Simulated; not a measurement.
A barrier at the coupled-cluster level

Start structure (C2H12N2Si2, singlet), relaxed at PBE0-D4/def2-TZVP:

Si1  (-0.259, -0.406, -0.081)
N2  (0.782, -0.276, -1.434)
C3  (0.753, 0.811, -2.390)
N4  (-0.084, 1.001, 0.886)
C5  (-1.129, 1.606, 1.680)
H6  (0.847, 1.255, 1.178)
H7  (-1.727, -0.412, -0.383)
Si8  (0.310, -2.440, 0.956)
H9  (1.234, -1.109, -1.774)
H10  (0.142, 0.590, -3.274)
H11  (0.335, 1.699, -1.910)
H12  (1.761, 1.070, -2.728)
H13  (-1.132, 1.275, 2.726)
H14  (-2.102, 1.347, 1.254)
H15  (-1.050, 2.698, 1.672)
H16  (-0.644, -2.738, 2.061)
H17  (1.678, -2.375, 1.548)
H18  (0.287, -3.597, 0.014)
(Å)

The step: C₂H₁₂N₂Si₂ (CN[SiH]([SiH3])NC) → CH₇NSi₂ ([CH3][N][SiH][SiH3]) + CH₅N ([CH3][NH2]) (still joined by a long Si–N bond); bonds formed: N2–H6; bonds broken: N4–H6; bonds weakened to dative contacts: Si1–N2. Basis: def2-TZVPP and def2-QZVPP; cores frozen in the correlated methods. Extrapolation: Hartree–Fock as exp(−7.88 √X), correlation as X^−2.97. Energies below are by CCSD(T) at an estimated basis limit (MP2 extrapolated from triple and quadruple zeta, plus CCSD(T) − MP2 in triple zeta).

Question: What are the electronic barrier and the energy of the step, from the start structure to the end structure? (Judge from chemistry; the value comes from the calculation.)

Answer: By the calculation: Barrier 208.8 kJ/mol; step energy 184.5 kJ/mol (uphill); reverse barrier, their difference, 24.3 kJ/mol. Barrier and step energy count from the start structure, the reverse barrier from the end structure.

The saddle point: One imaginary mode of 1130i cm⁻¹.
```csv
pair,start (Å),saddle (Å),end (Å)
N2–H6,3.03,1.19,1.02
Si1–N2,1.71,1.86,2.00
N4–H6,1.01,1.47,2.71
```

Zero-point energy (harmonic, PBE0-D4): ZPE is 375.4 kJ/mol at the start and 364.3 kJ/mol at the saddle, so the barrier goes from 208.8 to 197.7 kJ/mol.

The T1 diagnostic stays at or below 0.015.

Labels in which every atom is bracketed show which atoms are joined, not bond orders.

For scale, one of the runs: CCSD(T)/def2-TZVPP, 376 basis functions, launched by `dft run in.yaml --threads 2 --pin off --events-out ev --progress --plain --max-ram 32768MiB --backend cuda --devices 0, --max-vram 18GiB`. The run took 38 s on 2 CPU threads of an AMD EPYC 7R13 and a share of one NVIDIA H100 (shared host), with 0.93 GiB of host memory at its peak.
